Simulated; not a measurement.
Trial structure: CH6Cl2Si2 (intended: SMILES C[Si]([SiH3])(Cl)Cl), every atom displaced at random, sigma 0.45 A.

```xyz
11

C     -1.9625    -0.5125     0.2190
Si    -1.0330     0.0109    -0.6289
Si     1.1299    -0.1204     0.5083
Cl    -0.6833     2.5480     1.8029
Cl     0.2152     2.0113    -2.5332
H     -2.4513    -0.0355    -0.8410
H     -1.0237    -2.1339    -1.0592
H     -1.2472    -1.1176     1.0631
H      2.7807     1.2553     0.5287
H      2.3764    -1.3833     0.0695
H      1.8989    -0.5222     0.8707
```
Charge 0, spin multiplicity 1.

The numbers are results of B3LYP (VWN5)-D3(BJ)/def2-TZVP, restricted as run, not measurements.

After 18 energy evaluations the energy has fallen by 720.6 kcal/mol and the intended bonds are there. Against the start: No longer counted as bonds: Si2–H6 (1.43 → 2.46 Å). Newly counted as bonds: C1–H7 (2.27 → 1.09 Å), Si2–Cl4 (3.53 → 2.07 Å), Si2–Cl5 (3.03 → 2.07 Å), Si3–H9 (2.15 → 1.48 Å), Si3–H10 (1.83 → 1.48 Å). The end point (Cs): minimum.

Final geometry:
```xyz
11

C     -1.6208    -0.6813    -0.2120
Si    -0.3128     0.6406    -0.1940
Si     1.8359    -0.0647     0.4061
Cl    -0.8956     2.1217     1.1362
Cl    -0.2051     1.4818    -2.0871
H     -2.5835    -0.2571    -0.5024
H     -1.3555    -1.4648    -0.9247
H     -1.7208    -1.1269     0.7798
H      2.7579     1.0928     0.3735
H      2.2989    -1.1016    -0.5478
H      1.8017    -0.6404     1.7724
```

Bonds are judged by distance (1.2 times the sum of covalent radii, 1.32 for bridging hydrogen, 1.5 where pieces are held stiffly; atoms across a flat four-ring of two O, N, S or halogen bridges, and doubly bridged s-block atoms, are not joined).
